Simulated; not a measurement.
Trend from Hf3+ to Rn3+: ionisation energy by Delta-SCF between NIST ground configurations, and size. Calculated with a radial shooting solver on a logarithmic mesh with Libxc functionals: Dirac Kohn-Sham, PBEsol, spin-unpolarised, spherical densities, finite nucleus; open shells fill j = l - 1/2 first; Fermi nuclear charge, rms radius of each element as measured or else 0.836 A^(1/3) + 0.57 fm.

Hf3+: configuration [Xe] 4f14 5d1; configuration of the ion [Xe] 4f14; IE (eV) 33.221; NIST (eV) 33.37; kind semi-emp.; outermost 5d3/2; <r> outermost (bohr) 1.91; r at 0.001 e/bohr^3 (bohr) 3.26
Ta3+: configuration [Xe] 4f14 5d2; configuration of the ion [Xe] 4f14 5d1; IE (eV) 35.435; NIST (eV) 35; kind theory; outermost 5d3/2; <r> outermost (bohr) 1.81; r at 0.001 e/bohr^3 (bohr) 3.37
W3+: configuration [Xe] 4f14 5d3; configuration of the ion [Xe] 4f14 5d2; IE (eV) 37.625; NIST (eV) 38.2; kind semi-emp.; outermost 5d3/2; <r> outermost (bohr) 1.73; r at 0.001 e/bohr^3 (bohr) 3.40
Re3+: configuration [Xe] 4f14 5d4; configuration of the ion [Xe] 4f14 5d3; IE (eV) 39.788; NIST (eV) 39; kind theory; outermost 5d3/2; <r> outermost (bohr) 1.66; r at 0.001 e/bohr^3 (bohr) 3.40
Os3+: configuration [Xe] 4f14 5d5; configuration of the ion [Xe] 4f14 5d4; IE (eV) 40.655; NIST (eV) 41; kind theory; outermost 5d5/2; <r> outermost (bohr) 1.63; r at 0.001 e/bohr^3 (bohr) 3.38
Ir3+: configuration [Xe] 4f14 5d6; configuration of the ion [Xe] 4f14 5d5; IE (eV) 42.730; NIST (eV) 40; kind theory; outermost 5d5/2; <r> outermost (bohr) 1.57; r at 0.001 e/bohr^3 (bohr) 3.36
Pt3+: configuration [Xe] 4f14 5d7; configuration of the ion [Xe] 4f14 5d6; IE (eV) 44.779; NIST (eV) 43; kind theory; outermost 5d5/2; <r> outermost (bohr) 1.51; r at 0.001 e/bohr^3 (bohr) 3.32
Au3+: configuration [Xe] 4f14 5d8; configuration of the ion [Xe] 4f14 5d7; IE (eV) 46.807; NIST (eV) 45; kind theory; outermost 5d5/2; <r> outermost (bohr) 1.45; r at 0.001 e/bohr^3 (bohr) 3.28
Hg3+: configuration [Xe] 4f14 5d9; configuration of the ion [Xe] 4f14 5d8; IE (eV) 48.818; NIST (eV) 48.6; kind exp.; outermost 5d5/2; <r> outermost (bohr) 1.41; r at 0.001 e/bohr^3 (bohr) 3.24
Tl3+: configuration [Xe] 4f14 5d10; configuration of the ion [Xe] 4f14 5d9; IE (eV) 50.814; NIST (eV) 51.14; kind exp.; outermost 5d5/2; <r> outermost (bohr) 1.36; r at 0.001 e/bohr^3 (bohr) 3.20
Pb3+: configuration [Xe] 4f14 5d10 6s1; configuration of the ion [Xe] 4f14 5d10; IE (eV) 42.688; NIST (eV) 42.333; kind exp.; outermost 6s1/2; <r> outermost (bohr) 2.09; r at 0.001 e/bohr^3 (bohr) 3.38
Bi3+: configuration [Hg]; configuration of the ion [Xe] 4f14 5d10 6s1; IE (eV) 45.444; NIST (eV) 45.4; kind exp.; outermost 6s1/2; <r> outermost (bohr) 2.01; r at 0.001 e/bohr^3 (bohr) 3.45
Po3+: configuration [Hg] 6p1; configuration of the ion [Hg]; IE (eV) 37.366; NIST (eV) 36; kind theory; outermost 6p1/2; <r> outermost (bohr) 2.20; r at 0.001 e/bohr^3 (bohr) 3.60
At3+: configuration [Hg] 6p2; configuration of the ion [Hg] 6p1; IE (eV) 39.989; NIST (eV) 39.650; kind semi-emp.; outermost 6p1/2; <r> outermost (bohr) 2.11; r at 0.001 e/bohr^3 (bohr) 3.65
Rn3+: configuration [Hg] 6p3; configuration of the ion [Hg] 6p2; IE (eV) 37.776; NIST (eV) 37; kind theory; outermost 6p3/2; <r> outermost (bohr) 2.23; r at 0.001 e/bohr^3 (bohr) 3.72

Reference values: NIST Atomic Spectra Database (exp. = measured, semi-emp. = semi-empirical, theory = theoretical value adopted there). Spin polarisation and multiplet splitting are left out, so open shells lie too high by an amount that depends on their filling.

Beside tabulated values, note that spin-unpolarised runs miss the spin-polarisation part of the exchange energy of open shells.

Cost: 30 timed runs behind this took 0.14 to 0.17 s of wall time each (median 0.16 s), on one thread (processor not recorded).
